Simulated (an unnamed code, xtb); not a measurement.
One start relaxed at several levels (xtb for GFN2-xTB, else the unnamed code in def2-TZVP; the unnamed code runs restricted): SiCCl4, start arrangement: direct bond, ends eclipsed.

```xyz
6

Si    -0.2709    -0.5743    -0.6045
C      0.3070     0.6507     0.6849
Cl    -0.6974     0.0851    -2.5844
Cl    -0.5027    -2.6289    -0.0932
Cl     0.5006     2.3677     0.2576
Cl     0.6633     0.0996     2.3395
```
Charge 0, spin multiplicity 1.

The start has about C2v symmetry, which a relaxation tends to keep; saddle points are then followed down their imaginary modes, and whether a run stops on one can hang on numerical noise. Bonds are judged by distance (1.2 times the sum of covalent radii, 1.32 for bridging hydrogen, 1.5 where pieces are held stiffly; atoms across a flat four-ring of two O, N, S or halogen bridges, and doubly bridged s-block atoms, are not joined).

| level | first stationary point | lowering from it (kcal/mol) | final structure | point group | Cl–Si bonds (Å) | C–Cl bonds (Å) | C–Si bonds (Å) | lowest mode (cm⁻¹) | rough cost (core-s, shared machine) |
|---|---|---|---|---|---|---|---|---|---|
| GFN2-xTB | first-order saddle, 182i cm⁻¹ | 0.8 | network as at the start; three-dimensional, 5 bonds (1 C with 3 neighbours, 4 Cl with 1 neighbour, 1 Si with 3 neighbours) ClC(Cl)=[Si](Cl)Cl | Cs | 1.988 | 1.744 | 1.790 | 51 | - |
| PBE0-D3(BJ) | minimum | 0.0 | network as at the start; planar, 5 bonds (1 C with 3 neighbours, 4 Cl with 1 neighbour, 1 Si with 3 neighbours) ClC(Cl)=[Si](Cl)Cl | C2v | 2.005 | 1.718 | 1.707 | 75 | 300 |
